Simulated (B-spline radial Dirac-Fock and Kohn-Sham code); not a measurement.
**Electron momentum distribution of Pu³²⁺: Compton profiles**

System: plutonium as Pu³²⁺, 1s2 2s2 2p6 3s2 3p6 3d10 4s2 4p6 4d10 4f14 5s2.

Calculated with a radial atomic solver, using the impulse approximation on Dirac-Fock densities. pz is in atomic units of momentum; subshell profiles are per electron, for a selection of subshells; open shells are spread over both j values by their weights.

```
 pz   J total  J 1s1/2   J 4p1/2   J 4f7/2   J 5s1/2
1.8     2.688  0.00717    0.0681    0.0439    0.0955
  2     2.648  0.00717    0.0677    0.0439    0.0820
2.5     2.553  0.00717    0.0663    0.0439    0.0544
  3     2.468  0.00716    0.0641    0.0439    0.0373
  4     2.313  0.00715    0.0569    0.0436    0.0271
  5     2.136  0.00713    0.0467    0.0427    0.0264
  7     1.683  0.00709    0.0248    0.0377    0.0134
 10     1.078  0.00700   0.00735    0.0244   0.00390
 15    0.5497  0.00678   0.00490   0.00792   0.00218
 20    0.3143  0.00649   0.00287   0.00221  0.000487
 30    0.1278  0.00577  0.000391  0.000184  0.000309
 40   0.06181  0.00494  0.000284  2.02e-05  9.71e-05
 60   0.02047  0.00335  0.000155    < 1e-6  1.18e-05
100  0.004940  0.00138  2.27e-05    < 1e-6  7.84e-06
```

Task: What is the peak value J(0), and which subshell contributes most to it?

Result: J(0) = 2.934. The 5s1/2 subshell gives the largest part, 13 %.

Mean momentum ⟨p⟩ by subshell (a.u.): 1s1/2 116, 2s1/2 41.2, 2p1/2 53.4, 2p3/2 42.4, 3s1/2 20.4, 3p1/2 24.3, 3p3/2 21.0, 3d3/2 25.2, 3d5/2 24.2, 4s1/2 11.0, 4p1/2 12.4, 4p3/2 11.1, 4d3/2 12.6, 4d5/2 12.2, 4f5/2 13.5, 4f7/2 13.3, 5s1/2 6.46.
